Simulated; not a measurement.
Values are calculated unless marked as measured or tabulated.
Ds, 110 electrons, occupied as [Rn] 5f14 6d9.5 7p0.5 (fractional occupations, a model configuration).

Code: a radial shooting solver on a logarithmic mesh with Libxc functionals. Model: scalar-relativistic Kohn-Sham, PBEsol, spin-unpolarised, spherical densities, point nucleus.

Energy parts (eV):
| part | energy |
|---|---|
| total | -1218835.51 |
| kinetic | 1614164.42 |
| electron-nucleus | -3251429.34 |
| Hartree | 436147.30 |
| exchange-correlation | -17717.89 |

Orbitals (lengths in bohr, moments of r in powers of bohr):
1s: occ. 2; eigenvalue (eV) -184175.4; <1/r> 182.7
2s: occ. 2; eigenvalue (eV) -37164.03; <1/r> 42.96
2p: occ. 6; eigenvalue (eV) -28078.14; <1/r> 30.60
3s: occ. 2; eigenvalue (eV) -9897.453; <1/r> 15.30
3p: occ. 6; eigenvalue (eV) -7472.351; <1/r> 11.96
3d: occ. 10; eigenvalue (eV) -5984.271; <1/r> 10.80
4s: occ. 2; eigenvalue (eV) -2791.152; <1/r> 6.672
4p: occ. 6; eigenvalue (eV) -2008.106; <1/r> 5.422
4d: occ. 10; eigenvalue (eV) -1441.725; <1/r> 4.857
4f: occ. 14; eigenvalue (eV) -907.5668; <1/r> 4.502
5s: occ. 2; eigenvalue (eV) -705.8739; <1/r> 3.145
5p: occ. 6; eigenvalue (eV) -447.3023; <1/r> 2.568
5d: occ. 10; eigenvalue (eV) -243.1315; <1/r> 2.186
6s: occ. 2; eigenvalue (eV) -120.0569; <1/r> 1.405
5f: occ. 14; eigenvalue (eV) -56.1169; <1/r> 1.729
6p: occ. 6; eigenvalue (eV) -53.3282; <1/r> 1.066
6d: occ. 9.5; eigenvalue (eV) -6.4816; <1/r> 0.6735
7p: occ. 0.5; eigenvalue (eV) -1.3768; <1/r> 0.2606

The highest occupied level is 7p at -1.377 eV. Summed over all electrons, <r^2> = 87.85 bohr^2, which gives a Langevin (diamagnetic) susceptibility term of -69.6 x 10^-6 cm^3/mol. The density falls to 0.001 e/bohr^3 at r = 4.54 bohr.

Cost: the run behind this took 0.18 s on one thread (processor not recorded).
